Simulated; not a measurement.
Calculated with an electronic-structure code (gas phase, PBE0-D4/def2-TZVP geometries, no zero-point term in ΔE). CCSD(T)/CBS adds triple-zeta CCSD(T) − MP2 to the extrapolated MP2 energy (def2 sets, frozen cores). Functionals use def2-TZVPP. B3LYP here is the variant with VWN-RPA as its local correlation; programs differ in this. For Mg outer-core shells are correlated without core-valence functions, which leaves a few kJ/mol of doubt a bond. Each species was taken in one conformer, which may not be the lowest.

`[F][Mg][O][SiH3]` + `NC(=O)S` → `O=C(S)N[SiH3]` + `[OH][Mg][F]`  (ligand exchange at the Si–O bond)

Problem. Is it downhill or uphill in electronic energy at CCSD(T)/CBS, and by how much? (Estimate.)

Solution. The program gave: Uphill: ΔE = +66.9 kJ/mol.

Problem. What do these levels give: PBE-D4, PBE0-D4, ωB97X-V, B2PLYP, B3LYP, SCS-MP2/def2-QZVPP? (Best estimate.)

Solution. Computed: PBE-D4 61.9, PBE0-D4 65.1, ωB97X-V 66.8, B2PLYP 70.5, B3LYP 72.9, SCS-MP2/def2-QZVPP 69.4 kJ/mol.

Largest T1 diagnostic among the species: 0.015.

In def2-TZVPP, CCSD(T) changes the Hartree–Fock value by −16.2 kJ/mol (the triples alone add −2.4 kJ/mol) and MP2 changes it by −17.9 kJ/mol. The D4 term adds −5.9 kJ/mol with B3LYP and −3.3 kJ/mol with PBE0; it sums over pairs of atoms, weighted by their polarisabilities, and B3LYP, whose exchange is more repulsive, gets the larger term.

Wall times of runs on species here (4 to 10 atoms): PBE-D4/def2-TZVPP single point (4 runs), 0.65 to 2.5 s each on 2 to 4 threads; PBE0-D4/def2-TZVP vibrational analysis (3 runs), 8 to 75 s each on 2 threads. They ran on Arm Neoverse V1 or Arm Neoverse V2 (where recorded). Some hosts were shared, and the program was a development build.
